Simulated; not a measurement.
```yaml
crystal:
  periodic: [false, false, false]
  atoms:
    - {symbol: Hf, position_ang: [0.813234, -0.195412, -1.289779]}
    - {symbol: Hf, position_ang: [-0.850033, -0.734696, 1.021414]}
    - {symbol: C, position_ang: [0.915179, 0.330828, 0.667195]}
    - {symbol: C, position_ang: [-0.841987, 0.601778, -0.395325]}
basis:
  gaussian: {orbitals: def2-mTZVPP}
hamiltonian: {xc: {name: B97}}
scf: {lower_state_search: off}
```

```sh
$ dft run in.yaml --threads 4 --pin off --events-out ev --progress --plain --max-ram 3916MiB
```

It prints (some lines left out):

```
Functional definition: B97
1082 factors; their error is unknown
mean field evaluation 1: about -4613.7623 eV, gradient 1.6e2 eV
mean field evaluation 2: about -4262.4909 eV, gradient 2.5e2 eV
mean field evaluation 4: about -4646.4672 eV, gradient 9.0e1 eV
mean field evaluation 8: about -4679.4511 eV, gradient 4.8e0 eV
mean field evaluation 16: about -4679.5446 eV, gradient 1.5e-2 eV
mean field -4679.54460198 eV, -171.9700922134 hartree, gradient 4.5e-6 eV, S^2 0.000000; 0 other end points of the search recorded, 0 dependent functions left out
reference -4679.54462490 eV, -171.9700930556 hartree; 18, 18 occupied and 92, 92 virtual orbitals, 1082 factors
Total energy: -4679.54462490 eV, -171.9700930556 hartree
Checks for a lower state left out: stability, starts, cluster_reference, orbital_swaps, neighbouring_geometries, increment
```

It took 3 s on 4 threads of Arm Neoverse N1 on a shared host.

In the def2 sets Hf takes a core potential; there is no spin–orbit coupling.
